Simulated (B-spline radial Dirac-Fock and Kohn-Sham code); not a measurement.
## Form factor and incoherent scattering function of Bh²⁹⁺

System: Bh²⁹⁺, [Xe] 4f14 5d10 (predicted ground configuration).

The run's input, task.json:

```json
{"items": [{
  "Z": 107,
  "q": 29,
  "cfg": [[1, 0, 2], [2, 0, 2], [2, 1, 6], [3, 0, 2], [3, 1, 6], [3, 2, 10], [4, 0, 2], [4, 1, 6], [4, 2, 10], [4, 3, 14], [5, 0, 2], [5, 1, 6], [5, 2, 10]],
  "A": 270,
  "rrms": 5.9733,
  "do": ["scatter"],
  "s": [0.0, 0.04, 0.05, 0.06, 0.07, 0.1, 0.12, 0.16, 0.2, 0.25, 0.33, 0.42, 0.53, 0.68, 0.87, 1.11, 1.42, 1.82, 2.33, 2.98, 3.8, 4.86, 6.22],
  "pz": [0, 0.1, 0.2, 0.3, 0.4, 0.5, 0.6, 0.8, 1.0, 1.2, 1.4, 1.6, 1.8, 2.0, 2.5, 3.0, 4.0, 5.0, 7.0, 10.0, 15.0, 20.0, 30.0, 40.0, 60.0, 100.0],
  "hv_scatter": [2000, 5000, 8047.8, 17479.3, 20000, 50000, 100000, 500000]
}]}
```

Command: `python xray_run.py task.json out`

Calculated with a radial atomic solver, using Dirac-Fock densities. f₀ is the Fourier transform of the spherical electron density, S the Waller-Hartree incoherent function, and s = sin θ/λ.

```tsv
s (Å⁻¹)	f₀	S
0	78.000	0.000
0.04	77.889	0.090
0.05	77.827	0.140
0.06	77.751	0.202
0.07	77.661	0.274
0.1	77.311	0.554
0.12	77.011	0.792
0.16	76.258	1.381
0.2	75.311	2.107
0.25	73.875	3.176
0.33	71.079	5.159
0.42	67.372	7.614
0.53	62.371	10.692
0.68	55.402	14.770
0.87	47.377	19.672
1.11	39.400	25.471
1.42	32.136	31.923
1.82	25.398	38.264
2.33	19.174	44.452
2.98	14.702	50.965
3.8	11.936	57.380
4.86	9.115	62.746
6.22	6.431	66.940
```

f₀ starts at the number of electrons, 78, and has fallen to half at s ≈ 1.13 Å⁻¹. The sum of ⟨r²⟩ over the electrons is 9.432 bohr².
